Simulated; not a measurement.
`S[CH2][Al]1[CH]=[CH]1` + HCl → `[Cl][Al]1[CH]=[CH]1` + CH₃SH  (ligand exchange at the Al–C bond)

Isolated molecules relaxed with PBE0-D4/def2-TZVP; ΔE leaves out vibrations. CCSD(T)/CBS adds triple-zeta CCSD(T) − MP2 to the extrapolated MP2 energy (def2 sets, frozen cores). This one scheme is used for every species. DFT in def2-TZVPP. HSE06 is defined as in plane-wave codes. Each species was taken in one conformer, which may not be the lowest. Close contacts that the SMILES don't draw, and that count in the energies: Al···S 2.69 Å in `S[CH2][Al]1[CH]=[CH]1`.

Problem. Is it downhill or uphill in electronic energy at CCSD(T)/CBS, and by how much? (An estimate is asked.)

Solution. The calculation gave: Downhill: ΔE = -152.8 kJ/mol.

Problem. What do these levels give: PBE-D4, HSE06, RPA@PBE/def2-TZVPP, CCSD/def2-SVP, HF/CBS(def2), MP2/CBS(def2)? (Best estimate.)

Solution. Computed: PBE-D4 -140.0, HSE06 -150.7, RPA@PBE/def2-TZVPP -146.8, CCSD/def2-SVP -160.4, HF/CBS(def2) -183.2, MP2/CBS(def2) -154.7 kJ/mol.

Largest T1 diagnostic among the species: 0.013.

From PBE to PBE0 (25 % exact exchange), in def2-TZVPP and without D4, ΔE moves by −6.8 kJ/mol. In def2-TZVPP, CCSD(T) changes the Hartree–Fock value by +32.5 kJ/mol (the triples alone add +4.8 kJ/mol) and MP2 changes it by +30.7 kJ/mol.

Wall times of runs on species here (2 to 10 atoms): CCSD(T)/def2-SVP single point (4 runs), 0.1 to 2.2 s each; PBE0-D4/def2-TZVP vibrational analysis (4 runs), 1.5 to 96 s each. They ran on 2 to 4 threads of various Arm Neoverse and Intel Xeon processors (where recorded). Some hosts were shared with other jobs. The program was a development build.
